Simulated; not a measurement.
Reactions of C2H6BFSi (`C=C(F)B[SiH3]`).

Program: an electronic-structure code. Geometries: PBE0-D4/def2-TZVP. ΔE: electronic, gas phase. CCSD(T)/CBS adds triple-zeta CCSD(T) − MP2 to the extrapolated MP2 energy (def2 sets, frozen cores). This one scheme is used for every species. DFT in def2-TZVPP. Each species was taken in one conformer, which may not be the lowest.

| reaction | CCSD(T)/CBS(def2) (kJ/mol) |
| --- | --- |
| `C=C(F)B[SiH3]` + `BO` → `BOB[SiH3]` + `C=CF` | -72 |
| `C=C(F)B[SiH3]` + `C[SiH2]O` → `C[SiH2]OB[SiH3]` + `C=CF` | -106 |
| `C=C(F)B[SiH3]` + `N[SiH2]OCO` → `OCOB[SiH3]` + `C=C(F)[SiH2]N` | ? |
| `C=C(F)B[SiH3]` + `N=C=CN` → `N=C=CNB[SiH3]` + `C=CF` | -130 |

Question: Fill in the missing values. (Best estimate.)

Answer: the program gave: `C=C(F)B[SiH3]` + `N[SiH2]OCO` → `OCOB[SiH3]` + `C=C(F)[SiH2]N`: -1.8 kJ/mol.

Largest T1 diagnostic: 0.016, for `N=C=CNB[SiH3]`.

Wall times of runs on species here: PBE0-D4/def2-TZVP vibrational analysis (8 runs), 13 s to 2.9 min each. They ran on 2 to 4 threads of various AMD EPYC and Arm Neoverse processors (where recorded). Some shared hosts; development build.
